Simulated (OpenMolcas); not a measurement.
## Cm⁵⁺: effect of the active space

```
Program             : OpenMolcas
Method              : SS-CASPT2 or its RAS form, IPEA 0.25 Eh, imaginary shift 0.1 Eh
Basis               : ANO-RCC-VDZP
Scalar Hamiltonian  : DKH2, point nucleus
Spin-orbit coupling : state interaction with AMFI integrals over the reference wave functions, term energies averaged over their components
```

A. 5 electrons in 7 orbitals (5f); 2S+1 = 6 odd, 21 roots; 2S+1 = 4 odd, 224 roots (215 in the spin-orbit step); 2S+1 = 2 odd, 490 roots (368 in the spin-orbit step); closed shells correlated: 6s 6p; CASPT2 step about 8 core-minutes
B. 5 electrons in 12 orbitals (RAS2 5f; RAS3 6d, at most 1 electron); 2S+1 = 6 odd, 21 roots; 2S+1 = 4 odd, 128 roots kept (CI in the orbitals of an earlier block); 2S+1 = 2 odd, 130 roots kept (CI in the orbitals of an earlier block); 2S+1 = 6 even, 175 roots (17 in the spin-orbit step); 2S+1 = 4 even, 128 roots kept (CI in the orbitals of an earlier block, 0 in the spin-orbit step); 2S+1 = 2 even, 128 roots kept (CI in the orbitals of an earlier block, 0 in the spin-orbit step); closed shells correlated: 6s 6p; CASPT2 step about 3 core-minutes

Energies in cm-1 above 5f5 6H* 5/2.

```json
{"Level": "5f5 6H* 5/2 [62 %]", "A": "0.0", "B": "0.0"}
{"Level": "5f5 6H* 7/2", "A": "5590", "B": "5410"}
{"Level": "5f5 6F* 3/2 [66 %]", "A": "10280", "B": "10130"}
{"Level": "5f5 6H* 9/2", "A": "10430", "B": "10430"}
{"Level": "5f5 6F* 1/2", "A": "10880", "B": "10710"}
{"Level": "5f5 6H* 11/2", "A": "14390", "B": "14510"}
{"Level": "5f5 6F* 7/2 [65 %]", "A": "14900", "B": "15040"}
{"Level": "5f5 6H* 13/2 [68 %]", "A": "17610", "B": "17750"}
{"Level": "5f5 6F* 9/2 [74 %]", "A": "19400", "B": "19490"}
{"Level": "5f5 6F* 11/2 [72 %]", "A": "23430", "B": "24000"}
{"Level": "5f5 4F* 3/2(1) [72 %]", "A": "24280", "B": "24230"}
{"Level": "5f5 4I* 9/2(1) [61 %]", "A": "26620", "B": "27610"}
{"Level": "5f5 4M* 17/2 [61 %]", "A": "32250", "B": "32500"}
```

The spin-orbit steps hold different terms of 5f5 (B lacks among others a 2D*, a 2F*, a 2G*, a 2H*, 2I*), which shifts levels as well.

Between A and B the level of the table that moves most is 5f5 4I* 9/2(1) [61 %], by 990 cm-1 (lowest in A, highest in B). Moves below CASPT2's spread within the term are not significant.

Term energies are means over components that CASPT2 splits; among the terms shown or strongly mixed into the levels shown the widest spread is 180 cm-1 (5f5 4M*, A). High states are left out of the spin-orbit mixing, so the order of close 5f levels may be wrong. The basis is small and was not contracted for so high a charge. Each CASPT2 term energy is a mean over a sample of three components (holds for B). Terms from blocks run as CI alone lack orbitals of their own (holds for B). Levels of configurations outside the active space are missing. The table leaves out levels that lie high or whose names do not pair safely across all columns.

A share in square brackets marks a mixed level and gives the weight of the term that names it, the lowest over the columns. A number in round brackets counts repeated terms of one configuration in the order of the reference energies. * marks odd parity.

Hardware used for the timed runs behind this: one thread of Arm Neoverse V1 (where recorded). Some hosts were shared with other jobs.
